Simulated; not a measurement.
Results of a calculation; reference values are marked as such.
Question: Mc30+, 85 electrons, occupied as [Hg] 5f(5/2: 5, 7/2: 0) (not the ground configuration). Code: a radial shooting solver on a logarithmic mesh with Libxc functionals. Model: Dirac Kohn-Sham, relativistic LDA (MacDonald-Vosko exchange, VWN5 correlation), spin-unpolarised, spherical densities, finite nucleus; Fermi nuclear charge, rms radius 6.1 fm (estimated from 0.836 A^(1/3) + 0.57 fm). Some entries of the table are withheld. Estimate them.

| orbital | occ. | eigenvalue (eV) | <r> (bohr) | <1/r> (bohr^-1) |
|---|---|---|---|---|
| 1s1/2 | 2 | -204796.9 | 0.009385 | 197.9 |
| 2s1/2 | 2 | -42845.70 | 0.03843 | 53.56 |
| 2p1/2 | 2 | -41878.41 | 0.02954 | (1) |
| 2p3/2 | 4 | -29495.83 | 0.04341 | (2) |
| 3s1/2 | 2 | -12178.15 | 0.1022 | (3) |
| 3p1/2 | 2 | (4) | (5) | 18.78 |
| 3p3/2 | 4 | (6) | (7) | 12.11 |
| 3d3/2 | 4 | -7888.184 | 0.1010 | 12.02 |
| 3d5/2 | 6 | -7386.616 | 0.1076 | 11.08 |
| 4s1/2 | 2 | -4104.950 | 0.2188 | 7.917 |
| 4p1/2 | 2 | -3859.497 | 0.2137 | 7.877 |
| 4p3/2 | 4 | -2984.692 | 0.2580 | 5.605 |
| 4d3/2 | 4 | -2600.563 | 0.2485 | 5.448 |
| 4d5/2 | 6 | -2461.847 | 0.2600 | 5.112 |
| 4f5/2 | 6 | -1958.119 | 0.2381 | 4.914 |
| 4f7/2 | 8 | -1916.389 | 0.2434 | 4.788 |
| 5s1/2 | 2 | -1661.481 | 0.4238 | 3.740 |
| 5p1/2 | 2 | -1547.767 | (8) | 3.659 |
| 5p3/2 | 4 | -1275.092 | (9) | 2.804 |
| 5d3/2 | 4 | -1105.093 | 0.5188 | 2.645 |
| 5d5/2 | 6 | -1063.945 | 0.5382 | 2.516 |
| 5f5/2 | 5 | -854.5369 | 0.5651 | 2.283 |
| 6s1/2 | 2 | -853.6231 | 0.7538 | 1.978 |
| 5f7/2 | 0 | -843.6328 | 0.5738 | 2.239 |

Answer: 
(1) 2p1/2 <1/r> (bohr^-1): 54.59
(2) 2p3/2 <1/r> (bohr^-1): 29.57
(3) 3s1/2 <1/r> (bohr^-1): 18.63
(4) 3p1/2 eigenvalue (eV): -11687.12
(5) 3p1/2 <r> (bohr): 0.09411
(6) 3p3/2 eigenvalue (eV): -8670.560
(7) 3p3/2 <r> (bohr): 0.1187
(8) 5p1/2 <r> (bohr): 0.4276
(9) 5p3/2 <r> (bohr): 0.5036

Cost: the run behind this needed 0.16 s on one thread (processor not recorded).
